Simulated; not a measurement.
```yaml
crystal:
  periodic: [false, false, false]
  atoms:
    - {symbol: C, position_ang: [-0.566841, -0.662742, 2.044340]}
    - {symbol: Al, position_ang: [0.689054, -0.304294, 0.695625]}
    - {symbol: C, position_ang: [0.878320, -1.628755, -0.658831]}
    - {symbol: F, position_ang: [2.078926, 0.497883, 1.167928]}
    - {symbol: N, position_ang: [-0.006512, 1.289517, -0.192303]}
    - {symbol: Si, position_ang: [-0.898028, 1.088719, -1.731775]}
    - {symbol: H, position_ang: [-0.632629, -0.026269, 2.924782]}
    - {symbol: H, position_ang: [-0.371982, -1.460725, 2.952735]}
    - {symbol: H, position_ang: [-1.553515, -0.756740, 1.767154]}
    - {symbol: H, position_ang: [1.340993, -2.590690, -0.476040]}
    - {symbol: H, position_ang: [1.628642, -1.150623, -1.522088]}
    - {symbol: H, position_ang: [0.060918, -1.930047, -1.088480]}
    - {symbol: H, position_ang: [-0.426621, 1.860532, 0.350968]}
    - {symbol: H, position_ang: [1.126601, 2.071517, -0.420821]}
    - {symbol: H, position_ang: [-1.470690, 2.648595, -1.850710]}
    - {symbol: H, position_ang: [0.011543, 0.770071, -2.801460]}
    - {symbol: H, position_ang: [-1.957082, 0.254134, -1.358803]}
basis:
  gaussian: {orbitals: ANO-RCC-VTZP}
hamiltonian: {xc: {name: r2SCAN50}}
relax: {f_tol: 0.001, max_steps: 1}
```

```sh
$ dft run in.yaml --threads 4 --pin off --events-out ev --progress --plain --max-ram 11315MiB
```

Task: How does the program answer? (Best estimate.)

Result: Computed: The run did not converge.
```
Functional definition: r2SCAN50
2519 factors; their error is unknown
mean field evaluation 1: about -20952.3237 eV, gradient 7.6e1 eV
mean field evaluation 2: about -20952.9329 eV, gradient 7.3e1 eV
mean field evaluation 4: about -20964.1945 eV, gradient 3.1e0 eV
mean field evaluation 8: about -20964.2211 eV, gradient 6.7e-2 eV
mean field evaluation 16: about -20964.4184 eV, gradient 7.3e-5 eV
mean field -20964.41842566 eV, -770.4281669498 hartree, gradient 9.5e-6 eV, S^2 0.000000; 0 other end points of the search recorded, 0 dependent functions left out
reference -20964.41844268 eV, -770.4281675754 hartree; 33, 33 occupied and 309, 309 virtual orbitals, 2519 factors
relax step   1: F+E_penalty+E_count = -20964.41842566 eV  Δ(F+E_penalty+E_count) = +0.000e0 eV  max|allowed force component| = 8.094e0 eV/Å  Δτ_max = 0.0000 Å  (31 SCF iters, accepted)
Error: geometry relaxation did not converge after 1 steps: max|allowed force component| = 8.09e0 eV/Å (threshold 1.0e-3). Raise `relax.max_steps` over both its present limit and 1, loosen `relax.f_tol`, or start from a geometry closer to equilibrium. Where this run's directory can be resumed (`checkpoint.write`), a resume goes on for up to `relax.max_steps` more
```

The run that failed lasted 11 s of wall time on 4 threads of AMD EPYC 9R45. The host was shared, so the time is rough. The program was a development build.
